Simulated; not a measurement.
Reactions of `FC[SiH](F)[AlH2]`.

Gas-phase electronic energies from the program, PBE0-D4/def2-TZVP geometries. CCSD(T)/CBS adds triple-zeta CCSD(T) − MP2 to the extrapolated MP2 energy (def2 sets, frozen cores). This one scheme is used for every species. Functionals use def2-TZVPP. For Se outer-core shells are correlated without core-valence functions, which leaves a few kJ/mol of doubt a bond. Scalar relativity is left out up to krypton. One conformer a species, not always the lowest. Close contacts that the SMILES don't draw, and that count in the energies: Cl···Al 2.51 Å in `F[SiH]([AlH2])[AlH][Cl]`.

```csv
reaction,PBE-D4 (kJ/mol),CCSD(T)/CBS(def2) (kJ/mol)
`FC[SiH](F)[AlH2]` + `C#CO` → `C#COCF` + `F[SiH2][AlH2]`,39,37
`FC[SiH](F)[AlH2]` + `OC=S` → `[AlH2][O]C=S` + `FC[SiH2]F`,-125,-152
`FC[SiH](F)[AlH2]` + `[AlH2][Cl]` → `F[SiH]([AlH2])[AlH][Cl]` + `CF`,-64,-46
`FC[SiH](F)[AlH2]` + `CCl` → `FC[SiH](F)CCl` + `[AlH3]`,3,-11
`FC[SiH](F)[AlH2]` + `C=C=N` → `C=C=[N][AlH2]` + `FC[SiH2]F`,-116,-134
`FC[SiH](F)[AlH2]` + `NCS` → `NC[S][AlH2]` + `FC[SiH2]F`,-117,-130
`FC[SiH](F)[AlH2]` + `B[Se]C` → `C[Se][BH][AlH2]` + `FC[SiH2]F`,11,5
`FC[SiH](F)[AlH2]` + `BO` → `OB[SiH](F)[AlH2]` + `CF`,-7,0
`FC[SiH](F)[AlH2]` + `CB[SiH3]` → `CB([SiH3])CF` + `F[SiH2][AlH2]`,-30,-29
`FC[SiH](F)[AlH2]` + `C[SeH]` → `C[Se][AlH2]` + `FC[SiH2]F`,-122,-138
```

Largest T1 diagnostic: 0.018, for `[AlH2][O]C=S`.

Wall-clock times of runs on species here (4 to 13 atoms): PBE-D4/def2-TZVPP single point (25 runs), 0.4 to 4 s each; PBE0-D4/def2-TZVP vibrational analysis (23 runs), 2.9 s to 3.3 min each. They ran on 2 to 4 threads of various AMD EPYC, Arm Neoverse and Intel Xeon processors (where recorded). Some hosts were shared, so the times are rough. The program was a development build.
